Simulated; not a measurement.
All-electron atom: Bk12+ in [Hg] 5f3 6p2 (the NIST ground configuration).

All-electron calculation, Dirac Kohn-Sham, PBE, spin-unpolarised, spherical densities, finite nucleus; open shells fill j = l - 1/2 first; Fermi nuclear charge, rms radius 5.82 fm (estimated from 0.836 A^(1/3) + 0.57 fm). Program: a radial shooting solver on a logarithmic mesh with Libxc functionals.

Energy parts (eV):
| part | energy |
|---|---|
| total | -875157.02 |
| kinetic | 1103862.11 |
| electron-nucleus | -2270900.34 |
| Hartree | 306048.72 |
| exchange-correlation | -14167.50 |

Orbitals (lengths in bohr, moments of r in powers of bohr; r(90%) holds 90 % of the orbital's charge):
orbital,occ.,eigenvalue (eV),<r>,<r^2>,r(90%)
1s1/2,2,-131907.0,0.01261,0.0002249,0.0235
2s1/2,2,-25313.19,0.05203,0.003282,0.0827
2p1/2,2,-24493.37,0.04177,0.002229,0.0712
2p3/2,4,-19497.54,0.05270,0.003388,0.0857
3s1/2,2,-6653.143,0.1358,0.02127,0.201
3p1/2,2,-6271.674,0.1271,0.01897,0.193
3p3/2,4,-5104.562,0.1466,0.02502,0.220
3d3/2,4,-4499.406,0.1260,0.01865,0.196
3d5/2,6,-4270.079,0.1317,0.02024,0.203
4s1/2,2,-1899.012,0.2935,0.09743,0.420
4p1/2,2,-1722.779,0.2908,0.09640,0.422
4p3/2,4,-1409.966,0.3285,0.1226,0.474
4d3/2,4,-1129.771,0.3230,0.1202,0.478
4d5/2,6,-1073.297,0.3340,0.1283,0.493
4f5/2,6,-704.5535,0.3183,0.1180,0.490
4f7/2,8,-689.1538,0.3235,0.1217,0.497
5s1/2,2,-586.9893,0.5984,0.4002,0.843
5p1/2,2,-515.0838,0.6169,0.4269,0.875
5p3/2,4,-434.6185,0.6922,0.5367,0.980
5d3/2,4,-327.5195,0.7508,0.6368,1.08
5d5/2,6,-314.9812,0.7743,0.6767,1.11
6s1/2,2,-232.3322,1.181,1.545,1.64
6p1/2,2,-206.2092,1.252,1.738,1.75
5f5/2,3,-193.1374,0.9371,1.007,1.39
5f7/2,0,-190.8044,0.9498,1.033,1.41
6p3/2,0,-185.0602,1.381,2.114,1.92

The highest occupied level is 5f5/2 at -193.14 eV. Summed over all electrons, <r^2> = 24.21 bohr^2, which gives a Langevin (diamagnetic) susceptibility term of -19.2 x 10^-6 cm^3/mol. The electron density at the nucleus is 9.455e+06 e/bohr^3.

Run time: the run behind this took 0.23 s of wall time on one thread (processor not recorded).
